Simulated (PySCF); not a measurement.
## Spinor energies of Ds⁷⁹⁺ (darmstadtium, charge +79)

Start: [Ar] 3d10 4s2 4p1; 4p1/2 filled at m_j = +1/2. Calculated with PySCF 2.14 in an uncontracted even-tempered set (15 s from 18 bohr⁻², ratio 2.8; 14 p from 24 bohr⁻², ratio 2.8; 8 d from 42 bohr⁻², ratio 2.8; 4 f from 93 bohr⁻², ratio 3): generalised Hartree-Fock with the X2C-1e Hamiltonian and a Gaussian nucleus; one run each with spin-orbit coupling (SO) switched off, then screened by Boettger's factors.

```csv
spinor shell,electrons,"ε, spin-free (eV)","ε, screened SO (eV)",weight of nominal j (screened SO),"rms radius, screened SO (bohr)"
1s1/2,2,-188957.6,-188682.5,1.000,0.0112
2s1/2,2,-42871.1,-42781.0,1.000,0.0458
2p1/2,2,-34183.4,-41740.5,1.000,0.0375
3s1/2,2,-15425.4,-15394.8,1.000,0.117
3p1/2,2,-13040.8,-14930.3,1.000,0.110
3p3/2,4,-13040.8,-12449.8,1.000,0.132
3d3/2,4,-11528.6,-11786.1,1.000,0.113
3d5/2,6,-11528.6,-11340.9,1.000,0.118
4s1/2,2,-7499.7,-7490.9,1.000,0.244
4p1/2,1,-6679.6,-7329.7,1.000,0.233
```

Question: Where does 2p3/2 lie, and what is the 2p spin-orbit splitting (screened SO)?

Answer: At -31945.3 eV, 9795.2 eV above 2p1/2.

| quantity | spin-free | screened SO |
| --- | --- | --- |
| E (hartree) | -38351.83356 | -38677.52449 |
| M_J | 1/2 | 1/2 |
| ⟨J²⟩ | 1.183 | 0.750 |
| ⟨L²⟩ | 2.001 | 2.333 |
| ⟨S²⟩ | 0.750 | 1.082 |

Each row is a mean over spinors that exchange with the open shell spreads, by up to 14.663 eV (3p1/2).

Breit and QED terms are absent; they matter most for the inner s and p1/2 levels.

Densities and radii are taken from the X2C orbitals without a picture-change correction, which distorts them close to the nucleus.

Without spin-orbit coupling the j labels of p, d and f shells carry no meaning; the spin-free column gives the mean over the occupied spinors of each nl shell, and its ⟨J²⟩ belongs to a mixture of degenerate components.

Of two timed runs behind this, the shorter took 9.5 s of wall time and the longer 20 s, on one thread of Intel Xeon Platinum 8259CL. The hosts were shared with other jobs, which can slow a run. Work shared with other runs, such as the integrals, isn't counted.
